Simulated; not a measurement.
The program was given this input:
Input:
```yaml
crystal:
  periodic: [false, false, false]
  atoms:
    - {symbol: O, position_ang: [0.26454729, 1.29773969, 0.28038356]}
    - {symbol: C, position_ang: [-0.00493724, 0.12821280, 0.02873673]}
    - {symbol: N, position_ang: [0.98714613, -0.78717018, -0.20832170]}
    - {symbol: C, position_ang: [-1.33891368, -0.38189073, -0.04047884]}
    - {symbol: H, position_ang: [0.79601498, -1.74930651, -0.41636310]}
    - {symbol: H, position_ang: [-1.54281494, -1.41283947, -0.26342944]}
    - {symbol: H, position_ang: [-2.15856718, 0.28838609, 0.13621077]}
    - {symbol: H, position_ang: [1.94207144, -0.47589881, -0.17078220]}
basis:
  gaussian:
    orbitals: pcseg-1.json
magnetization: {spin_polarized: true, initial_magnetization: 1}
correlation: {method: mp2}
```
The basis file holds pcseg-1 in the JSON format of the Basis Set Exchange.

### Question
What does this run give for the SCF-reference <S^2>, number of basis functions, total energy, MP2 correlation energy?

### Answer

The SCF-reference <S^2> is 0.793 and the number of basis functions is 76. The total energy is -207.8886 Eh and the MP2 correlation energy is -0.5909 Eh.
